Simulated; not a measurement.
Exchange energies: the exact (Fock) value of the Kohn-Sham orbitals and density-functional approximations, in hartree. Species: Cr [Ar] 3d5 4s1; Re39+ [Kr]; Rn [Rn]. Calculated with a radial shooting solver on a logarithmic mesh with Libxc functionals: non-relativistic Kohn-Sham, exchange-only B88, spin-polarised, spherical densities, point nucleus. Every spin shell is full or empty, so the densities are truly spherical. Functionals are evaluated on that one density, not self-consistently.

| functional | Cr | Re39+ | Rn |
|---|---|---|---|
| exact | -47.5849 | -243.102 | -387.315 |
| LDA | -44.535 | -231.38 | -372.91 |
| B88 | -47.758 | -243.23 | -387.40 |
| PBE | -47.514 | -242.08 | -385.85 |
| PBEsol | -46.306 | -237.68 | -380.40 |
| RPBE | -47.698 | -242.60 | -386.28 |
| PW91 | -47.722 | -243.08 | -387.33 |
| OPTX | -47.919 | -246.43 | -394.79 |
| B86b | -47.780 | -243.10 | -387.14 |
| EV93 | -47.981 | -242.52 | -385.07 |
| revTPSS | -47.422 | -240.80 | -383.70 |
| SCAN | -47.836 | -243.41 | -387.38 |
| r2SCAN | -47.701 | -242.71 | -386.45 |
| MVS | -47.643 | -243.04 | -387.47 |

Run times: 3 timed runs behind this needed 0.15 to 0.25 s of wall time each, on one thread (processor not recorded).
